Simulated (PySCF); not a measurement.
Series diradicals and antiaromatic rings, computed as singlets and as triplets. Isolated molecules, 0 K electronic values unless said otherwise. One relaxed conformer stands for each flexible species; it need not be the lowest. Strings in code marks are SMILES.

All values below come from B3LYP-D3(BJ)/def2-TZVP run with PySCF. B3LYP has the VWN-RPA correlation part, as in Gaussian. 

```csv
species,highest occupied spin orbital (eV),dipole moment (D)
multiplicity 1 (`C1=CC=C1` (singlet; the order of the spin states depends on the level)),–,0.00
multiplicity 3 (`C1=CC=C1` (triplet; the order of the spin states depends on the level)),-5.16,0.00
multiplicity 1 (`[CH2]S[CH2]` (lower singlet)),–,0.23
multiplicity 3 (`[CH2]S[CH2]` (excited triplet)),-4.63,–
multiplicity 3 (`C1=C[CH+]C=C1` (lower triplet)),-13.26,–
multiplicity 3 (`B1C=CC=C1` (excited triplet)),…,1.83
multiplicity 3 (`[c]1cc[c]cc1` (triplet; the order of the spin states depends on the level)),-6.43,…
multiplicity 3 (`[CH2]C(=C)C([CH2])=C` (triplet; the order of the spin states depends on the level; C–C–C–C torsion 132°)),-5.52,–
```

**Question.** Some entries are withheld; supply them.

**Answer.** 
- multiplicity 3 (`B1C=CC=C1` (excited triplet)), highest occupied spin orbital (eV): -5.64
- multiplicity 3 (`[c]1cc[c]cc1` (triplet; the order of the spin states depends on the level)), dipole moment (D): 0.00
